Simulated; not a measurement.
Problem. All-electron calculation, scalar-relativistic Kohn-Sham, LB94 model potential, spin-polarised, spherical densities, finite nucleus; open shells are filled with parallel spins first (spin-orbit coupling, left out, can overturn this in heavy ions); Fermi nuclear charge, rms radius of each element as measured or else 0.836 A^(1/3) + 0.57 fm. Program: a radial shooting solver on a logarithmic mesh with Libxc functionals. Response by self-consistent Sternheimer equations with the Hartree and adiabatic LDA kernel, the relativistic mass of each level held fixed and spin-orbit coupling left out. For heavy and open-shell atoms this level of theory can miss by tens of per cent. Rank Tl3+, Md+, Te, V2+, Fm+, Cd, Ag3+, Db (NIST ground configurations) by static dipole polarisability, largest first.

Solution. Db 59.37, Te 36.63, Fm+ 35.93, Md+ 34.44, Cd 34.19, Tl3+ 5.243, V2+ 4.286, Ag3+ 4.065 bohr^3.

Timing: 8 timed runs behind this needed 1.1 to 4.6 s of wall time each (median 2.9 s), on one thread (processor not recorded).
